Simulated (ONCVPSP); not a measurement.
## rhenium (Re) ONCV: all-electron and pseudo phase curves

| Item | Value |
| --- | --- |
| Element | Re |
| Generator | ONCVPSP 4.0.1 |
| Type | optimised norm-conserving Vanderbilt (ONCV) |
| Functional | PBE |
| Relativity | scalar-relativistic |
| Frozen core | [Kr] 4d10 4f14 |
| Valence charge | 15 |
| Reference configuration | 5s2 5p6 5d5 6s1.5 (charge +0.5) |
| Partial waves | 5s+6s: rc 1.45 bohr, ncon 4, nbas 9, qcut 6.8 1/bohr, 2 projectors; 5p: rc 1.65 bohr, ncon 4, nbas 7, qcut 9.5 1/bohr, 2 projectors, debl 3.6 Ha; 5d: rc 2.70 bohr, ncon 4, nbas 8, qcut 4.8 1/bohr, 2 projectors, debl 3.2 Ha |
| Local potential | polynomial inside 1.05 bohr (lpopt 5, dvloc0 6 Ha) |
| Core correction | polynomial model core, fcfact 0.4 |

The phase is arctan(r·R′/R) of the radial function R(r), unwrapped; energies in Ha, scanned from -5 to 5 Ha. A pole is an energy at which the radial function vanishes at the test radius. The pseudo phase is shifted by a multiple of π to meet the all-electron one at the reference energy, and phase errors are pseudo minus all-electron; the curves can meet again beyond the range given. Levels narrower than the energy grid can be missing from the lists of poles.

```tsv
channel	radius (bohr)	reference energy (Ha)	poles, all-electron	poles, pseudo	unbroken range about the reference energy with phases within 0.05 rad	phase error 1 Ha above the reference energy (rad)
s	1.47	-0.34	-2.20	-2.20	the whole range	-0.000
p	1.68	-1.87	-1.02	-1.02	the whole range	-0.000
d	2.74	-0.33	-0.12, 2.75	-0.12, 2.75	below 0.6	+0.051
```

Phases in the p channel:

| E (Ha) | all-electron | pseudo |
| --- | --- | --- |
| -4.96 | 1.252 | 1.251 |
| -4.48 | 1.206 | 1.206 |
| -4.00 | 1.134 | 1.134 |
| -3.52 | 1.005 | 1.005 |
| -3.04 | 0.700 | 0.700 |
| -2.56 | -0.191 | -0.191 |
| -2.08 | -1.093 | -1.093 |
| -1.60 | -1.408 | -1.408 |
| -1.12 | -1.550 | -1.550 |
| -0.64 | -1.639 | -1.639 |
| -0.16 | -1.710 | -1.710 |
| 0.32 | -1.780 | -1.780 |
| 0.80 | -1.861 | -1.861 |
| 1.28 | -1.974 | -1.974 |
| 1.76 | -2.158 | -2.158 |
| 2.24 | -2.518 | -2.518 |
| 2.72 | -3.196 | -3.196 |
| 3.20 | -3.849 | -3.851 |
| 3.68 | -4.185 | -4.187 |
| 4.16 | -4.355 | -4.357 |
| 4.64 | -4.454 | -4.456 |

Cost: the ONCVPSP run behind this needed 7.8 s on one thread (processor not recorded).
